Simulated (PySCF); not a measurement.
**Si2GeH9NO2**

Si2GeH9NO2 is a small molecule, neutral, singlet. The structure, one conformer, was relaxed in the gas phase by PBE0-D3(BJ)/def2-SVP. No frequency run checks that it is a minimum.

SMILES: O[Si](O)([GeH3])N[SiH3]

```csv
atom,x (Å),y (Å),z (Å)
Si1,-0.407,-0.837,0.418
N2,1.232,-0.680,-0.097
Si3,2.117,0.683,-0.723
Ge4,-1.563,1.237,0.262
O5,-1.255,-2.007,-0.415
O6,-0.386,-1.405,1.976
H7,1.797,-1.498,0.133
H8,1.124,1.731,-1.100
H9,2.901,0.295,-1.936
H10,3.076,1.261,0.269
H11,-2.944,1.067,0.929
H12,-1.812,1.660,-1.201
H13,-0.830,2.389,0.973
H14,-1.378,-1.863,-1.358
H15,-1.153,-1.929,2.225
```

Shieldings: GIAO PBE0/pcSseg-1. Shifts are against computed references at the same level: H TMS (σ 31.27 ppm), Si TMS (σ 352.0 ppm). Core levels by delta-SCF with SCAN, pcX-2 on the ionised atom and pcseg-1 elsewhere, spin-free X2C (2p3/2 is the spin-free 2p value less a third of a first-order spin-orbit splitting); from the vacuum level, for chosen atoms.

Problem. Give the shieldings and core levels atom by atom.

Solution. 
```csv
atoms,bonded to,σ (ppm),δ (ppm),core level (eV)
Si1,1 Ge + 1 N + 2 O,367.2,-15.2,2p3/2 107.57
N2,2 Si + 1 H,225.8,-,1s 404.29
Si3,1 N + 3 H,408.2,-56.2,2p3/2 107.15
Ge4,1 Si + 3 H,1698.4,-,-
O5,1 Si + 1 H,243.7,-,1s 538.39
O6,1 Si + 1 H,267.9,-,1s 538.41
H7,1 N,30.64,0.63,-
H8 H9 H10,1 Si,26.66,4.61,-
H11 H12 H13,1 Ge,27.89,3.37,-
H14,1 O,29.70,1.56,-
H15,1 O,29.58,1.69,-
```

Values are those of this one static structure, with the three H of a rotating XH3 group averaged; atoms that internal rotation interchanges would show their mean in an NMR spectrum.

Problem. Which of Si1, Si3 holds its core electrons tightest, and by how much against the loosest?

Solution. Si1 (bonded to 1 Ge + 1 N + 2 O), by 0.41 eV over Si3 (bonded to 1 N + 3 H).

Problem. By CAM-B3LYP/def2-SVPD (TDDFT singlets, Tamm-Dancoff triplets, ionisation by delta-SCF), where does absorption start, and what does vertical ionisation take?

Solution. The lowest singlet lies at 6.66 eV (f 0.011), the strongest of the first 6 at 6.90 eV (f 0.105), the lowest triplet at 6.31 eV; vertical ionisation takes 9.76 eV.

Shieldings and excitations lack spin-orbit coupling, which matters at and next to atoms heavier than Zn.

Timing: 3 timed runs behind this (inputs of 15 atoms) took 36 s to 3.8 min of wall time each, on one thread of Arm Neoverse V1. Of these: PBE0/pcSseg-1 NMR shielding, 36 s; TDDFT CAM-B3LYP/def2-SVPD, 3.8 min. Each time covers all that its run computed. The hosts were shared, so the times are rough.
